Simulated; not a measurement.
trans-PtH(phosphinine)2Cl (C10H11ClP2Pt). Total charge 0; singlet. Geometry PBE-D4/def2-SVP.

```tsv
atom	x (Å)	y (Å)	z (Å)
Pt1	0.0047	-0.0108	-0.0164
H2	0.3912	-0.9194	-1.2552
P3	-2.0813	-0.8844	-0.0833
C4	-3.3707	-0.4935	1.0035
C5	-4.6357	-1.0801	0.8943
C6	-4.9812	-2.0258	-0.0895
C7	-4.0817	-2.4809	-1.0700
C8	-2.7532	-2.0480	-1.1750
H9	-3.1317	0.2462	1.7848
H10	-5.4075	-0.7820	1.6238
H11	-6.0052	-2.4289	-0.0920
H12	-4.4413	-3.2235	-1.8016
H13	-2.0994	-2.4447	-1.9673
Cl14	-0.5908	1.3879	1.8927
P15	2.1124	0.8119	-0.0187
C16	2.7344	1.9896	1.0868
C17	4.0545	2.4463	1.0178
C18	4.9902	2.0045	0.0634
C19	4.6899	1.0511	-0.9257
C20	3.4371	0.4404	-1.0695
H21	2.0247	2.3555	1.8468
H22	4.3797	3.1979	1.7567
H23	6.0066	2.4254	0.0921
H24	5.4872	0.7652	-1.6321
H25	3.2671	-0.3000	-1.8666
```

In the def2 sets Pt takes a core potential; there is no spin–orbit coupling. The restricted singlet is unstable towards broken spin symmetry in Hartree–Fock (as tested in another run); at PBE-D4/def2-SVP, PBE-D4/def2-TZVP, r2SCAN-D4/def2-TZVP, PBE0-D4/def2-SVP and others this wasn't settled.

Question: Estimate the orbital energies around the gap (eV) with PBE-D4/def2-SVP, PBE-D4/def2-TZVP, r2SCAN-D4/def2-TZVP, PBE0-D4/def2-SVP, PBE0-D4/def2-TZVP.

Answer: 
```json
{"orbital": "HOMO−9", "PBE-D4/def2-SVP": "-7.58", "PBE-D4/def2-TZVP": "-7.62", "r2SCAN-D4/def2-TZVP": "-7.91", "PBE0-D4/def2-SVP": "-8.95", "PBE0-D4/def2-TZVP": "-8.93"}
{"orbital": "HOMO−8", "PBE-D4/def2-SVP": "-7.14", "PBE-D4/def2-TZVP": "-7.18", "r2SCAN-D4/def2-TZVP": "-7.40", "PBE0-D4/def2-SVP": "-8.34", "PBE0-D4/def2-TZVP": "-8.41"}
{"orbital": "HOMO−7", "PBE-D4/def2-SVP": "-7.12", "PBE-D4/def2-TZVP": "-7.15", "r2SCAN-D4/def2-TZVP": "-7.36", "PBE0-D4/def2-SVP": "-8.19", "PBE0-D4/def2-TZVP": "-8.17"}
{"orbital": "HOMO−6", "PBE-D4/def2-SVP": "-6.84", "PBE-D4/def2-TZVP": "-6.91", "r2SCAN-D4/def2-TZVP": "-7.17", "PBE0-D4/def2-SVP": "-8.12", "PBE0-D4/def2-TZVP": "-8.12"}
{"orbital": "HOMO−5", "PBE-D4/def2-SVP": "-6.67", "PBE-D4/def2-TZVP": "-6.72", "r2SCAN-D4/def2-TZVP": "-6.96", "PBE0-D4/def2-SVP": "-7.77", "PBE0-D4/def2-TZVP": "-7.79"}
{"orbital": "HOMO−4", "PBE-D4/def2-SVP": "-6.45", "PBE-D4/def2-TZVP": "-6.67", "r2SCAN-D4/def2-TZVP": "-6.93", "PBE0-D4/def2-SVP": "-7.58", "PBE0-D4/def2-TZVP": "-7.74"}
{"orbital": "HOMO−3", "PBE-D4/def2-SVP": "-5.91", "PBE-D4/def2-TZVP": "-5.94", "r2SCAN-D4/def2-TZVP": "-6.09", "PBE0-D4/def2-SVP": "-7.09", "PBE0-D4/def2-TZVP": "-7.11"}
{"orbital": "HOMO−2", "PBE-D4/def2-SVP": "-5.76", "PBE-D4/def2-TZVP": "-5.81", "r2SCAN-D4/def2-TZVP": "-6.06", "PBE0-D4/def2-SVP": "-6.87", "PBE0-D4/def2-TZVP": "-6.84"}
{"orbital": "HOMO−1", "PBE-D4/def2-SVP": "-5.34", "PBE-D4/def2-TZVP": "-5.53", "r2SCAN-D4/def2-TZVP": "-5.79", "PBE0-D4/def2-SVP": "-6.63", "PBE0-D4/def2-TZVP": "-6.81"}
{"orbital": "HOMO", "PBE-D4/def2-SVP": "-5.07", "PBE-D4/def2-TZVP": "-5.28", "r2SCAN-D4/def2-TZVP": "-5.54", "PBE0-D4/def2-SVP": "-6.38", "PBE0-D4/def2-TZVP": "-6.58"}
{"orbital": "LUMO", "PBE-D4/def2-SVP": "-2.96", "PBE-D4/def2-TZVP": "-3.05", "r2SCAN-D4/def2-TZVP": "-2.99", "PBE0-D4/def2-SVP": "-2.31", "PBE0-D4/def2-TZVP": "-2.38"}
{"orbital": "LUMO+1", "PBE-D4/def2-SVP": "-2.15", "PBE-D4/def2-TZVP": "-2.20", "r2SCAN-D4/def2-TZVP": "-2.09", "PBE0-D4/def2-SVP": "-1.39", "PBE0-D4/def2-TZVP": "-1.40"}
{"orbital": "LUMO+2", "PBE-D4/def2-SVP": "-2.05", "PBE-D4/def2-TZVP": "-2.18", "r2SCAN-D4/def2-TZVP": "-2.05", "PBE0-D4/def2-SVP": "-1.19", "PBE0-D4/def2-TZVP": "-1.32"}
{"orbital": "LUMO+3", "PBE-D4/def2-SVP": "-2.05", "PBE-D4/def2-TZVP": "-2.17", "r2SCAN-D4/def2-TZVP": "-2.03", "PBE0-D4/def2-SVP": "-1.19", "PBE0-D4/def2-TZVP": "-1.30"}
{"orbital": "LUMO+4", "PBE-D4/def2-SVP": "-1.52", "PBE-D4/def2-TZVP": "-1.66", "r2SCAN-D4/def2-TZVP": "-1.50", "PBE0-D4/def2-SVP": "-0.65", "PBE0-D4/def2-TZVP": "-0.75"}
{"orbital": "LUMO+5", "PBE-D4/def2-SVP": "0.36", "PBE-D4/def2-TZVP": "0.08", "r2SCAN-D4/def2-TZVP": "0.44", "PBE0-D4/def2-SVP": "1.28", "PBE0-D4/def2-TZVP": "1.00"}
```

Wall times with 25 atoms in the input: PBE-D4/def2-SVP single point, 12 s; PBE0-D4/def2-SVP single point, 20 s; PBE-D4/def2-TZVP single point, 36 s; r2SCAN-D4/def2-TZVP single point, 47 s; PBE0-D4/def2-TZVP single point, 68 s. They ran on 6 threads of AMD EPYC. Launch command: `dft run in.yaml --threads 6 --pin off --events-out ev --progress --plain --max-ram 7833MiB`. The times give a sense of scale, and aren't a controlled comparison. The hosts were shared, so the times are rough. The program was a development build.
